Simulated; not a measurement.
Input (RI-MP2/aug-cc-pVQZ):
A basis named .json is the Basis Set Exchange file of that set.

Input:
```yaml
crystal:
  periodic: [false, false, false]
  atoms:
    - {symbol: C, position_ang: [1.57040445, -0.04344652, -0.03036290]}
    - {symbol: C, position_ang: [0.10254150, 0.01244007, 0.02963912]}
    - {symbol: C, position_ang: [-0.99963939, 0.60743053, 0.41802307]}
    - {symbol: C, position_ang: [-1.14161655, -0.63894360, -0.32741303]}
    - {symbol: H, position_ang: [1.92022337, -0.98806657, 0.39556240]}
    - {symbol: H, position_ang: [1.90552433, -0.02517291, -1.07068165]}
    - {symbol: H, position_ang: [2.03366708, 0.78345207, 0.50775717]}
    - {symbol: H, position_ang: [-1.47187100, 1.42186046, 0.93870261]}
    - {symbol: H, position_ang: [-1.57768374, -0.81695595, -1.31065798]}
basis:
  gaussian:
    orbitals: aug-cc-pVQZ
    fitting: {mean_field: def2-universal-jkfit, correlation: aug-cc-pVQZ-RIFIT.json}
magnetization: {spin_polarized: true, initial_magnetization: 1}
correlation: {method: mp2, electrons: outside_noble_gas}
```

End of the output:

```
integrals: 1.12 GiB planned
390 factors; integrals over basis functions are off by at most 3.9e0 eV
mean field: 2.59 GiB planned
mean field evaluation 1: about -4195.2135 eV, gradient 2.5e1 eV
mean field evaluation 2: about -4198.2077 eV, gradient 9.6e0 eV
mean field evaluation 4: about -4198.7902 eV, gradient 1.1e0 eV
mean field evaluation 8: about -4198.8197 eV, gradient 3.9e-2 eV
mean field evaluation 16: about -4196.8994 eV, gradient 8.9e0 eV
mean field -4198.81974324 eV, -154.3037795018 hartree, gradient 7.9e-6 eV, S^2 0.778201; 3 other end points of the search recorded, 0 dependent functions left out
4 core orbitals not correlated
1072 factors; their error is unknown
reference -4198.81974324 eV, -154.3037795018 hartree; 11, 10 occupied and 535, 536 virtual orbitals, 1072 factors
second order -18.10371058 eV of doubles, -0.00000000 eV of singles
Total energy: -4216.92345382 eV, -154.9690785947 hartree
```
